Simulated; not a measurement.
C2H4F2Si. The species carries charge 0 and has multiplicity 1. The bonds changed during the relaxation, so this is another structure than the one it started from.

```xyz
9

F    -0.819    0.810    2.079
Si    0.178    1.602    1.090
F    -0.886    2.206    0.039
C     0.902   -0.637   -0.463
C    -0.396   -0.895   -0.601
H     1.441   -0.030   -1.183
H     1.486   -1.071    0.341
H    -0.930   -1.513    0.111
H    -0.975   -0.472   -1.414
```

Question: What are the harmonic wavenumbers in cm⁻¹ at PBE0-D4/def2-TZVP (finite differences of forces, unscaled)? (Estimate.)

Answer: Computed: 14i, 93, 100, 118, 178, 242, 341, 827, 829, 841, 993, 1008, 1065, 1239, 1377, 1467, 1681, 3150, 3166, 3231, 3260.

Wall-clock time of a run on this molecule: PBE0-D4/def2-TZVP vibrational analysis, 2.4 min. It ran on 2 threads of Arm Neoverse V2. Shared host; development build.
